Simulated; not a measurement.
Computed with an electronic-structure code on PBE0-D4/def2-TZVP structures; ΔE is electronic, products minus reactants. CCSD(T)/CBS adds triple-zeta CCSD(T) − MP2 to the extrapolated MP2 energy (def2 sets, frozen cores). This one scheme is used for every species. DFT in def2-TZVPP. def2 core potentials past Kr. For In outer-core shells are correlated without core-valence functions, which leaves a few kJ/mol of doubt a bond. One conformer a species, not always the lowest.

Reaction (hydrogenolysis of the Si–C bond): `C[Si](C)(C)[CH2][In]([Cl])[Cl]` + H₂ → `C[SiH](C)C` + `[CH3][In]([Cl])[Cl]`

```json
{"species": "`C[Si](C)(C)[CH2][In]([Cl])[Cl]`", "B2PLYP energy (Eh)": "-1558.58686"}
{"species": "H₂", "B2PLYP energy (Eh)": "-1.16991"}
{"species": "`C[SiH](C)C`", "B2PLYP energy (Eh)": "-409.67401"}
{"species": "`[CH3][In]([Cl])[Cl]`", "B2PLYP energy (Eh)": "-1150.08855"}
```

(1) Work out ΔE.

Largest T1 diagnostic among the species: 0.012.

Results:

(1) ΔE = (-409.67401) + (-1150.08855) − (-1558.58686) − (-1.16991) = -0.00579 Eh = -3.6 kcal/mol. CCSD(T)/CBS gives +1.3 kcal/mol.

In def2-TZVPP, CCSD(T) changes the Hartree–Fock value by +10.4 kcal/mol (the triples alone add +1.9 kcal/mol) and MP2 changes it by +12.7 kcal/mol. Leaving LDA and LC-ωPBE aside and taking each functional with its dispersion term where it has one, the values, not all of them listed here, spread over 5.0 kcal/mol, from B2PLYP to revPBE-D4. LDA lies +3.6 kcal/mol from PBE without D4. At CCSD(T), def2-SVP lies −3.2 kcal/mol from the extrapolated value and def2-TZVPP −1.2 kcal/mol.

Wall-clock times of runs on species here (2 to 19 atoms): revPBE-D4/def2-TZVPP single point (4 runs), 0.1 to 3.8 s each on 2 to 4 threads, plus one NVIDIA H100 GPU for one of the runs; PBE0-D4/def2-TZVP vibrational analysis (3 runs), 0.15 s to 4.1 min each on 2 to 4 threads. They ran on AMD EPYC 7R13 or Arm Neoverse V1 (where recorded). Some hosts and some GPUs were shared with other jobs. The program was a development build.
